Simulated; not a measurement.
Reactions of `C=CC(C)=S`.

Program: an electronic-structure code. Geometries: PBE0-D4/def2-TZVP. ΔE: electronic, gas phase. CCSD(T)/CBS is the MP2 limit (def2-TZVPP, def2-QZVPP) plus CCSD(T) − MP2 in def2-TZVPP, frozen cores. This one scheme is used for every species, atoms too. DFT in def2-TZVPP. No spin–orbit coupling; open shells (•) take unrestricted orbitals. Spin–orbit coupling would lower the free atoms: a little for C, S. For Ti outer-core shells are correlated without core-valence functions, so the limit isn't a true one: a few kJ/mol of doubt a bond, and 10 to 20 or more in all where bonds break to atoms. Scalar relativity is left out up to krypton. Each species was taken in one conformer, which may not be the lowest.

| reaction | ωB97M-V (kJ/mol) | CCSD(T)/CBS(def2) (kJ/mol) |
| --- | --- | --- |
| `C=CC(C)=S` + H₂O → `C=CC(O)=S` + CH₄ | -36 | -21 |
| `C=CC(C)=S` + H₂ → `C=CC=S` + CH₄ | -56 | -57 |
| `C=CC(C)=S` + `[OH][Ti]([OH])([F])[F]` → `C[O][Ti]([OH])([F])[F]` + `C=CC=S` | 53 | 49 |
| `C=CC(C)=S` → `C=C=C(C)S` | 60 | 67 |
| `C=CC(C)=S` + H₂O → `CC(O)=S` + `C=C` | -15 | 0 |
| `C=CC(C)=S` → `CC1C=CS1` | 17 | 20 |
| `C=CC(C)=S` → `C#CCCS` | 76 | 76 |
| `C=CC(C)=S` → `CC(C)=C=S` | 9 | 14 |
| `C=CC(C)=S` → 4 C• + 6 H• + S• | 4510 | 4490 |
| `C=CC(C)=S` → `C=CC=S` + `[CH2]` (triplet) | 451 | 446 |

Largest T1 diagnostic: 0.023, for `[OH][Ti]([OH])([F])[F]`.

Wall-clock times of runs on species here: CCSD(T)/def2-TZVPP single point (15 runs), 0.1 s to 3.4 min each. They ran on 2 to 4 threads of various AMD EPYC and Arm Neoverse processors (where recorded), plus one NVIDIA H100 GPU for 2 of the runs. Some shared hosts and GPUs; development build.
